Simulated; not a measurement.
Isomers of C₂H₆AlN, relaxed with PBE0-D4/def2-TZVP; electronic energies, one conformer each and not always the lowest. Functionals use def2-TZVPP; CBS adds triple-zeta CCSD(T) − MP2 to the MP2 limit of def2-TZVPP and def2-QZVPP.

Q: Order them by energy at frozen-core CCSD(T)/CBS, lowest first. (Estimate.)
A. `C=[C](N)[AlH2]`
B. `CC#[N+][AlH3-]`
C. `C[C](=N)[AlH2]`
D. `C[N]1[CH2][AlH]1`
E. `C[CH]1[NH][AlH]1`

A: B (0.0 kcal/mol), A (12.6 kcal/mol), C (14.3 kcal/mol), E (16.2 kcal/mol), D (22.3 kcal/mol).

Q: How do PBE0-D4, r2SCAN-D4, B3LYP-D4, MP2/CBS(def2) place them (kcal/mol, against `CC#[N+][AlH3-]`)? (Best estimate.)

A: the program gave:
```csv
isomer,PBE0-D4,r2SCAN-D4,B3LYP-D4,MP2/CBS(def2)
`C[N]1[CH2][AlH]1`,16.8,19.7,23.4,20.9
`C=[C](N)[AlH2]`,7.9,10.7,11.7,13.1
`C[CH]1[NH][AlH]1`,11.4,14.3,18.7,14.7
`C[C](=N)[AlH2]`,11.2,14.1,14.5,15.9
```

B3LYP here is the variant with VWN-RPA as its local correlation; programs differ in this.

Wall-clock times of runs on species here: PBE0-D4/def2-TZVP vibrational analysis (5 runs), 91 s to 2.7 min each. They ran on 2 threads of various AMD EPYC, Arm Neoverse and Intel Xeon processors. Shared hosts; development build.
